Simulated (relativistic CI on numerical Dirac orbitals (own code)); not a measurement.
## Fl84+: sensitivity of the levels to the model

Base calculation: Dirac-Coulomb-Breit CI, KLI orbitals optimised for each configuration, model QED, unscaled Slater integrals.

CI space (outside the closed core [Ar]): 3d10 4s2, 3d10 4s 4p, 3d10 4p2, 3d10 4s 4d, 3d10 4s 4f, 3d10 4d2, 3d10 4f2, 3d10 4p 4d, 3d10 4p 4f, 3d10 4d 4f, 3d10 4s 5s, 3d10 4s 5p, 3d10 4s 5d, 3d10 4s 5f, 3d10 4s 5g, 3d9 4s2 4p, 3d10 4s 6s, 3d10 4s 6p, 3d10 4s 6d, 3d10 4s 6f, 3d9 4s2 4d, 3d10 4s 7s, 3d9 4s2 4f, 3d9 4s2 5s, 3d9 4s2 5p, 3d9 4s2 5d. Double excitations out of closed p, d and f shells are left out; levels of such configurations are missing from the list, as are those of other unlisted configurations, and high levels can miss mixing partners. These lack a partner that the ground configuration has and come out too high: 3d9 4s2 4p, 3d9 4s2 4d, 3d9 4s2 4f, 3d9 4s2 5s, 3d9 4s2 5p.

Variants: (1) P86 correlation estimate; (2) only the first 3 configurations; (3) non-relativistic limit. Shifts of the energy above 3d10 4s2 1S_0, in eV, for the lowest level and the first level of each name with at least 55 % of one term (blank where a level changes its place among those of its configuration and J or its character, or is not in the variant):

```csv
Level,Base,Δ(1),Δ(2),Δ(3)
3d10 4s2 1S_0,0.00,0.00,0.00,0.00
3d10 4s 4p 3P°_0,190.33,+0.08,-0.40,-51.26
3d10 4s 4p 3P°_1,206.35,+0.08,+0.25,-67.28
3d10 4p2 3P_0,432.21,+0.15,-0.19,-124.36
3d10 4s 4p 3P°_2,1275.19,+0.08,-0.47,-1136.13
3d10 4s 4p 1P°_1,1304.36,+0.08,+1.09,-1125.52
3d10 4p2 3P_1,1501.84,+0.15,-0.53,-1193.99
3d10 4p2 1D_2,1503.96,+0.16,+4.80,
3d10 4s 4d 3D_1,1584.21,+0.27,,-1167.77
3d10 4s 4d 3D_2,1594.83,+0.27,,-1178.39
3d10 4s 4d 3D_3,1773.97,+0.27,,-1357.53
3d10 4p 4d 3F°_2,1784.50,+0.35,,-1223.79
3d10 4s 4d 1D_2,1789.20,+0.27,,-1348.43
3d10 4s 4f 3F°_2,2082.22,+0.98,,-1357.90
```

At this charge energies of transitions that change n are usually good to better than 1 %, and those within a shell (Δn = 0) to a few per cent.

Ionisation energy from the two ground configurations alone: base 8509.6 eV.

LS names give the leading component of a level, which can be under half, so a name can repeat, a term be missing and a line seem to break the LS rules.

Cost: 4 timed runs behind this took 0.1 to 2.3 s of wall time each, on one thread of AMD EPYC 7R13 (Zen 3). The hosts were shared, so the times are rough.
